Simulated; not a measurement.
Reaction (isomerisation): `C[SiH](F)OCF` → `COC(F)(F)[SiH3]`

Gas-phase electronic energies from the program, PBE0-D4/def2-TZVP geometries. CBS: MP2 limit from def2 TZ/QZ plus the TZ coupled-cluster correction, frozen cores. DFT in def2-TZVPP. HSE06 is defined as in plane-wave codes. One conformer a species, not always the lowest.

```csv
level,ΔE (kJ/mol),difference from CCSD(T)/CBS
LDA (SPW92),347.5,-42.2
BLYP-D4,364.6,-25.1
r2SCAN-D4,375.3,-14.4
B97M-V,385.0,-4.7
HSE06-D4,368.7,-21.0
CAM-B3LYP-D4,378.3,-11.4
ωB97X-V,369.0,-20.7
BLYP,364.3,-25.4
r2SCANh,379.0,-10.7
HSE06,368.3,-21.4
BHLYP,389.4,-0.3
HF/def2-SVP,345.9,-43.8
CCSD(T)/def2-SVP,326.9,-62.8
HF/def2-TZVPP,393.3,3.6
MP2/def2-TZVPP,400.1,10.4
HF/def2-QZVPP,396.9,7.2
CCSD(T)/CBS,389.7,0
```

(1) What do rigid-rotor, harmonic-oscillator terms from PBE0-D4/def2-TZVP frequencies (298.15 K, 1 bar) make of the CCSD(T)/CBS value? (Estimate.)

Largest T1 diagnostic among the species: 0.012.

Results:

(1) The program gave: ΔZPE = -14.6 kJ/mol, ΔH = +375.0 kJ/mol, ΔS = -10 J/(mol·K), ΔG = +378.1 kJ/mol. Modes under 50 cm⁻¹ make the entropy rough.

From PBE to PBE0 (25 % exact exchange), in def2-TZVPP and without D4, ΔE moves by +14.5 kJ/mol. Leaving LDA and LC-ωPBE aside and taking each functional with its dispersion term where it has one, the values, not all of them listed here, spread over 38.1 kJ/mol, from revPBE-D4 to BHLYP-D4. LDA lies −6.7 kJ/mol from PBE without D4.

CCSD(T)/CBS has its own doubt, a few kJ/mol and more with outer-core shells, so smaller differences from it don't rank the levels.

Wall times of runs on species here (12 atoms): revPBE-D4/def2-TZVPP single point (2 runs), 1.7 to 2 s each; BHLYP-D4/def2-TZVPP single point (2 runs), 2.7 to 3 s each; B97M-V/def2-TZVPP single point (2 runs), 6 to 9.5 s each; CCSD(T)/def2-TZVPP single point (2 runs), 3.3 to 4.9 min each. They ran on 4 threads of Arm Neoverse V2 or Intel Xeon Platinum 8488C. The hosts were shared with other jobs. The program was a development build.
